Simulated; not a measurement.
Basis-set extrapolation for C$_{2}$H$_{7}$ClO$_{2}$Si, SMILES `CO[Si](C)(O)Cl` (PBE0-D4/def2-TZVP geometry, frozen core). Multiplicity 1, RHF reference.

```
                      def2-TZVPP   def2-QZVPP
                 HF  -978.269649  -978.303061
    MP2 correlation    -1.132769    -1.223889
CCSD(T) correlation    -1.227034      not run
```

Energies in hartree. Use E(X) = E(∞) + A·exp(−7.88·√X) for Hartree–Fock and E(X) = E(∞) + B·X^(−2.97) for correlation, with X = 3 and 4, and add CCSD(T) minus MP2 of the smaller set to the MP2 limit.

Q: What is the CCSD(T) energy at the basis-set limit?

A: HF limit: -978.303061 + (-0.033412) × 0.13774 = -978.30766. MP2 limit: -1.223889 + (-0.091120) × 0.74074 = -1.29139. Higher-order term: -1.227034 − (-1.132769) = -0.09427. Total: -979.69332 hartree, 516.3 kJ/mol below CCSD(T)/def2-TZVPP.

Wall times of runs on this molecule (13 atoms): PBE0-D4/def2-TZVPP single point, 3.6 s; PBE0-D4/def2-TZVP relaxation, 44 s. They ran on one NVIDIA H100 GPU, with 2 threads of AMD EPYC 7R13. The hosts and some GPUs were shared with other jobs. The program was a development build.
